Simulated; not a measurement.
**Abstraction of Cl: NbCl5 + C3H5 → NbCl4 + C3H5Cl**

Species: NbCl5 (niobium pentachloride) `[Cl][Nb]([Cl])([Cl])([Cl])[Cl]`, singlet; C3H5 `C=[C]C`, doublet; NbCl4 `[Cl][Nb]([Cl])([Cl])[Cl]`, doublet; C3H5Cl `C=C(C)Cl`, singlet. A radical takes Cl: the energy is the difference in strength between the Nb–Cl bond broken and the C–Cl bond made.

Shapes, held fixed at every level: PBE0-D4/def2-TZVP. Programs: an electronic-structure code. The zero-point and thermal change to 298 K, harmonic and unscaled (PBE0-D4/def2-TZVP), is +7.3 kJ/mol.

```tsv
level	kind	ΔH(298 K) (kJ/mol)	core time (sum over the molecules)
HF/def2-TZVPP	Hartree–Fock	-168.5	–
PBE-D4/def2-TZVPP	GGA	-74.4	84 s
B3LYP-D4/def2-TZVPP	global hybrid	-98.1	3.3 min
PBE0-D4/def2-TZVPP	global hybrid	-105.9	2.6 min
r2SCAN0-D4/def2-TZVPP	global hybrid	-98.5	4 min
wB97M-V/def2-TZVPP	range-separated hybrid	-126.3	7.5 min
wB97X-V/def2-TZVPP	range-separated hybrid	-129.6	4.9 min
B2PLYP/def2-TZVPP	double hybrid	-94.4	2.5 min
```

B2PLYP/def2-TZVPP gives ΔH(298 K) = -94.4 kJ/mol; the levels span -168.5 to -74.4. The median of the levels is -102.2. No measured value is set beside it here. Spin contamination: C3H5 (⟨S²⟩ up to 0.91). Open shells run unrestricted unless RO is named. For atoms past krypton def2 sets carry core potentials with scalar relativity. Correlated rows may include outer-core shells of Nb, which these sets cover unevenly. Core time is wall time times threads, on shared x86 and Arm servers, and rough.

Cost: 36 timed runs behind this (inputs of 5 to 9 atoms) took 1.3 s to 2.9 min of wall time each (median 17 s), on 2 to 4 threads of AMD EPYC 7R13 or Arm Neoverse V2 (where recorded), plus one NVIDIA H100 GPU for 4 of the runs. Some hosts and some GPUs were shared, and the program was a development build.
